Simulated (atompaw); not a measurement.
## What one change does to a pseudopotential (Cm, PAW (atompaw))

```
Element                 : curium (Cm)
Generator               : atompaw 4.2.0.5
Type                    : PAW
Functional              : LDA (PW92)
Relativity              : scalar-relativistic
Frozen core             : [Xe] 4f14 5d10 5f7
Valence charge          : 11
Reference configuration : 6s2 6p6 6d1 7s2 7p0
Partial waves           : 6s (bound): rc 1.65 bohr; 7s (bound): rc 3.00 bohr; 6p (bound): rc 2.90 bohr; 7p (bound, empty): rc 3.00 bohr; 6d (bound): rc 3.00 bohr; 6d channel at 4.95 Ry: rc 3.00 bohr
Local potential         : bessel scheme, radius 2.20 bohr
Core correction         : smooth core density matched at 2.05 bohr
Augmentation charge     : sinc compensation charge, radius 3.00 bohr; PAW radius 3.00 bohr; waves and projectors: custom polynom vanderbiltortho
```

Change: all radii scaled by about 1.18 (s 1.94, p 3.42, d 3.54 bohr); local potential bessel scheme, radius 2.60 bohr; augmentation sinc compensation charge, radius 3.54 bohr; PAW radius 3.54 bohr; waves and projectors: custom polynom vanderbiltortho; core correction smooth core density matched at 2.42 bohr.

Cutoffs: the cutoffs (Ry, on a coarse ladder) from which the occupation-weighted sum of valence levels, in a spherical-Bessel basis at the reference potential, stays within 10 and 1 mRy of its value at 400 Ry; they do not see the model core or the augmentation charge, which bear on the density cutoff.

Task: What does the change do?

Result: The potential gets softer (21 Ry and 35 Ry → 12 Ry and 21 Ry); neither file shows a bound ghost. A larger radius leaves more room for a smooth pseudo-wave, so fewer plane waves are needed.

| quantity | base | changed |
| --- | --- | --- |
| cutoff, loose | 21 Ry | 12 Ry |
| cutoff, tight | 35 Ry | 21 Ry |
| loose cutoff by channel (10 mRy a level) | s 18 Ry, p 8 Ry, d 8 Ry | s 10 Ry, p 6 Ry, d 6 Ry |
| bound ghosts | none | none |
| lowest overlap eigenvalue by channel | s 0.50, p 0.84, d 0.80 | s 0.38, p 0.84, d 0.53 |

 The cutoffs see the waves, projectors and local potential, not the compensation charge or the core.

Timing: two timed runs behind this needed 15 s of wall time each, on one thread (processor not recorded).
